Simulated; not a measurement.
Dispersion coefficients C6 (hartree bohr^6) between ground-configuration atoms and ions, from the Casimir-Polder integral (3/pi) of alpha_A(iw) alpha_B(iw). Calculated with a radial shooting solver on a logarithmic mesh with Libxc functionals: scalar-relativistic Kohn-Sham, LDA (Slater exchange, VWN5 correlation), spin-polarised, spherical densities, finite nucleus; open shells are filled with parallel spins first (spin-orbit coupling, left out, can overturn this in heavy ions); Fermi nuclear charge, rms radius of each element as measured or else 0.836 A^(1/3) + 0.57 fm. Response by self-consistent Sternheimer equations with the Hartree and adiabatic LDA kernel, the relativistic mass of each level held fixed and spin-orbit coupling left out. For heavy and open-shell atoms this level of theory can miss by tens of per cent.

C6       Pt    Au+   Hg2+   Tl3+   Pb4+   Bi5+   At7+   Rn8+
Pt    363.6
Au+   189.1  106.6
Hg2+  127.0  74.77  53.75
Tl3+  92.33  56.01  40.97  31.64
Pb4+  70.64  43.79  32.46  25.32  20.44
Bi5+  56.02  35.31  26.44  20.80  16.90  14.05
At7+  37.95  24.48  18.61  14.82  12.17  10.20  7.517
Rn8+  32.09  20.88  15.96  12.77  10.53  8.859  6.564  5.745

Static polarisabilities (bohr^3): Pt ([Xe] 4f14 5d9 6s1) 37.71, Au+ ([Xe] 4f14 5d10) 14.24, Hg2+ ([Xe] 4f14 5d10) 8.157, Tl3+ ([Xe] 4f14 5d10) 5.377, Pb4+ ([Xe] 4f14 5d10) 3.848, Bi5+ ([Xe] 4f14 5d10) 2.907, At7+ ([Xe] 4f14 5d10) 1.843, Rn8+ ([Xe] 4f14 5d10) 1.522. The combination rule 2 Ca Cb / ((alpha_b/alpha_a) Ca + (alpha_a/alpha_b) Cb) gives 184.7 for Au+-Pt, against 189.1 from the integral.

Run times: 8 timed runs behind this needed 1.3 to 4.1 s of wall time each (median 1.4 s), on one thread (processor not recorded).
